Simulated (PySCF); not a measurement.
B2(mu-H)2(Me)4 (C₄H₁₄B₂), SMILES CBC.CBC (of the two monomers; the molecule is their bridged dimer), neutral, multiplicity 1.

The structure is a stationary point at B3LYP-D3(BJ)/def2-SVP. The isomer is the one that the SMILES or the coordinates give; other isomers of the formula were not compared.

Level of theory: CAM-B3LYP/def2-TZVP in PySCF.

Gas-phase values at a fixed geometry.

Task: Estimate the frontier levels, gap, dipole moment. (Estimate from the structure and the level; the computed values follow.)

Result: 
```json
{
 "highest_occupied_level": "-9.95 eV",
 "lowest_empty_level": "1.12 eV",
 "orbital_gap": "11.07 eV",
 "dipole_moment": "0.00 D",
 "quadrupole, principal values (traceless, Buckingham form, about the centre of nuclear charge)": "-2.59, -0.99, 3.58 D·Å"
}
```
